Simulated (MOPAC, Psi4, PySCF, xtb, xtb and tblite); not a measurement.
Two geometries of diphenylamine, C₁₂H₁₁N, SMILES c1ccc(Nc2ccccc2)cc1, relaxed at GFN2-xTB with one dihedral held; other torsions can differ between them too.

Structure A

```
24

C      3.5184     1.1554     0.5061
C      2.9101     0.6414     1.6388
C      1.7832    -0.1518     1.5243
C      1.2687    -0.4584     0.2685
C      1.8795     0.0652    -0.8668
C      2.9993     0.8667    -0.7452
N      0.1190    -1.2637     0.1287
C     -1.1411    -0.7281    -0.1051
C     -1.3223     0.5664    -0.5907
C     -2.5931     1.0361    -0.8610
C     -3.7027     0.2333    -0.6583
C     -3.5294    -1.0524    -0.1727
C     -2.2644    -1.5302     0.1034
H      4.3940     1.7804     0.5986
H      3.3068     0.8700     2.6172
H      1.3048    -0.5502     2.4086
H      1.4701    -0.1694    -1.8379
H      3.4708     1.2661    -1.6311
H      0.0937    -2.0412     0.7779
H     -0.4657     1.2055    -0.7430
H     -2.7163     2.0433    -1.2323
H     -4.6928     0.6061    -0.8725
H     -4.3868    -1.6881    -0.0048
H     -2.1345    -2.5339     0.4851
```

Structure B

```
24

C     -3.6577     0.9808     0.1307
C     -3.4883    -0.1643    -0.6290
C     -2.2967    -0.8629    -0.5804
C     -1.2614    -0.4317     0.2462
C     -1.4418     0.7148     1.0181
C     -2.6316     1.4143     0.9546
N     -0.0640    -1.1502     0.3137
C      1.1892    -0.6505    -0.0100
C      1.4153     0.6901    -0.3192
C      2.6936     1.1326    -0.6015
C      3.7666     0.2581    -0.5843
C      3.5468    -1.0780    -0.2914
C      2.2742    -1.5302    -0.0088
H     -4.5860     1.5298     0.0848
H     -4.2844    -0.5099    -1.2723
H     -2.1654    -1.7563    -1.1756
H     -0.6494     1.0386     1.6758
H     -2.7620     2.3007     1.5580
H     -0.1645    -2.1378     0.1174
H      0.5864     1.3800    -0.3587
H      2.8502     2.1740    -0.8431
H      4.7626     0.6115    -0.8036
H      4.3732    -1.7740    -0.2842
H      2.1068    -2.5748     0.2158
```

Task: Which is lower in energy at the level B3LYP-D3(BJ)/def2-SVP // GFN2-xTB run with Psi4, and by how much?

Result: B is lower, by 5.02 kJ/mol (dihedral C8–N7–C4–C3: 100° in A, 120° in B).

E(B) − E(A) in kJ/mol at the other levels, on the same two geometries: GFN2-xTB (xtb and tblite) -6.69; B3LYP/def2-SVP // GFN2-xTB (Psi4) -5.26; PBE/def2-SVP // GFN2-xTB (Psi4) -6.48; PBE-D3(BJ)/def2-SVP // GFN2-xTB (Psi4) -6.31; PM7, restricted, heats of formation // GFN2-xTB (MOPAC) -2.91; PM3, restricted, heats of formation // GFN2-xTB (MOPAC) 1.32; GFN1-xTB // GFN2-xTB (xtb) -4.71; restricted B3LYP/6-31G*, spherical d, density fitting // GFN2-xTB (PySCF) -4.60; restricted B3LYP/3-21G, density fitting // GFN2-xTB (PySCF) -6.63; restricted Hartree-Fock/STO-3G // GFN2-xTB (PySCF) -1.65; restricted B3LYP/LANL2DZ, density fitting // GFN2-xTB (PySCF) -6.88.
